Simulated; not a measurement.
Spin states of OsC, started linear. Each multiplicity (1, 7) was relaxed separately, from its own r2SCANh/def2-TZVP with def2 ECPs geometry; that of the singlet:

```xyz
2

Os    -0.0078     0.0227    -0.8301
C      0.0078    -0.0227     0.8301
```

Charge 0. Energies are electronic, without zero-point terms. Runs at multiplicity 3, 5 are not shown (unconverged, doubtful or too high), so this orders the listed states alone. The multiplicity alone is fixed; the spatial state is the one that the search reached.

Results with frozen-core CCSD(T)/def2-TZVP with def2 ECPs (restricted for the singlet, unrestricted otherwise):

```csv
state,ΔE (kcal/mol),<S²> of the reference,point group,bonding,Hessian
singlet,0.0,0.00,C∞v,same bonds,minimum
septet,70.0,12.06,C∞v,same bonds,minimum
```

- singlet: Bonds (Å): Os1–C2 1.701.
- septet: Bond lengths (Å): Os1–C2 1.838.

Frozen orbitals beyond the core potentials: 1. Spin–orbit coupling is left out, which matters for heavy atoms.
singlet: The log notes that the restricted HF determinant, a minimum among restricted ones, is lowered by spin polarisation, as is common in HF with low-lying triplets, stretched bonds or diradicals.
singlet: A triplet lies lower and the symmetry allows degenerate orbitals, so this restricted singlet may rest on one determinant of a state that needs two.
